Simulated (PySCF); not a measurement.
## Computed structure and properties of [Er(NCS)2]+

System: [Er(NCS)2]+ (singlet in the valence; each metal's 4f electrons, 11 of them, lie in its core potential, out of spins and levels); start: template (C2v). Method: PySCF 2.14.0, RKS PBE0, Er lcecp-1-SVP with ECP57, N def2-SVP, C def2-SVP, S def2-SVP; non-relativistic Hamiltonian with scalar-relativistic core potentials where named; density fitting; no spin-orbit coupling.

Input of the relaxation:

```python
mol = gto.M(atom='''
Er     0.00000     0.00000    -0.68880
N      2.10730    -0.00000     0.25430
C      3.19350    -0.00000     0.74040
S      4.66310    -0.00000     1.39810
N     -2.10730     0.00000     0.25430
C     -3.19350     0.00000     0.74040
S     -4.66310     0.00000     1.39810''',
    basis={'Er': 'lcecp-1-SVP', 'N': 'def2-SVP', 'C': 'def2-SVP', 'S': 'def2-SVP'},
    ecp={'Er': 'lcecp-1-SVP'},
    charge=1, spin=0)
mf = dft.RKS(mol, xc='PBE0')
mf.grids.atom_grid = (50, 194)  # f atoms: unpruned, at least (60, 302)
mf = mf.density_fit()  # fitting sets: Er AutoAux, N def2-universal-JKFIT, C def2-universal-JKFIT, S def2-universal-JKFIT
mf.conv_tol = 1e-08; mf.max_cycle = 55
mf.kernel(dm0)  # dm0: converged density of the start geometry
# quasi-Newton relaxation in Cartesian coordinates to a largest gradient under 0.00045 Eh/bohr, steps kept in the point group
```

Run from Python with OMP_NUM_THREADS=2; the lines above give its settings. Where DIIS fails, smearing, a level shift and second-order steps follow.
It took 110 s on 2 threads of Arm Neoverse V1, with other jobs on the host, from the converged density of the start.

Course of the relaxation:

```csv
step,energy above end (eV),largest force component within the symmetry (eV/Å)
0,1.1956,4.709
1,0.5036,2.004
2,0.1650,1.292
3,0.1271,0.362
4,0.0954,0.491
5,0.0448,0.570
6,0.0251,0.246
7,0.0198,0.196
10,0.0069,0.341
11,0.0031,0.300
12,0.0015,0.200
13,0.0001,0.010
14,0.0000,0.038
15,0.0000,0.011
```
(The steps between are left out.)

Relaxed geometry (C2v):

```xyz
7

Er    0.0000    0.0000   -1.1377
N     1.7045    0.0000    0.0043
C     2.6276    0.0000    0.8039
S     3.8118    0.0000    1.8091
N    -1.7045    0.0000    0.0043
C    -2.6276    0.0000    0.8039
S    -3.8118    0.0000    1.8091
```

| contact | Å |
| --- | --- |
| Er1–N2 (NCS) | 2.052 |
| Er1–N5 (NCS) | 2.052 |

On the finer grid (75, 302):

```yaml
HOMO: -11.08 eV
LUMO: -7.37 eV
Dipole_about_the_centre_of_mass: 6.45 D
Set_of_Mulliken_populations_of_Er1_outside_the_core_potential: s 2.20, p 6.17, d 1.16, f 0.05
D3_BJ_dispersion_energy_not_in_the_energies: -0.195 eV
```

```csv
atom,Mulliken (e),Löwdin (e),spin (e)
Er1,1.42,1.15,0.00
N2,-0.33,-0.25,0.00
C3,0.08,-0.06,0.00
S4,0.04,0.24,0.00
N5,-0.33,-0.25,0.00
C6,0.08,-0.06,0.00
S7,0.04,0.24,0.00
```

The 4f levels lie in the core potential and are missing. Their spin isn't counted.

On the grid (50, 194), as all that follows. Harmonic modes: a minimum within the noise of the softest modes; lowest 26 cm⁻¹ (negative: unstable), highest 2059 cm⁻¹, zero-point energy 0.588 eV.

Taking off one NCS (charge -1, singlet; the rest: singlet) in vacuum, both parts rigid, costs 13.26 eV; the small basis without counterpoise inflates it. Most of it is the attraction of opposite charges; other ways to part are cheaper, and one spin state was tried for the rest.

Rigid scan of NCS along the line from its metal:

distance to N2 (Å), energy (eV) and a bar:
```
     1.75      1.450 ##########
     1.85      0.556 ####
     1.95      0.120 #
     2.05      0.000 
     2.15      0.092 #
     2.25      0.322 ##
     2.45      1.003 #######
     2.75      2.174 ###############
     3.15      3.469 ########################
     3.65      4.396 ##############################
```

One start shape was tried, so this needn't be the lowest isomer.

An lcecp potential fixes the number of 4f electrons, so in runs with it no electron can move into or out of that shell.
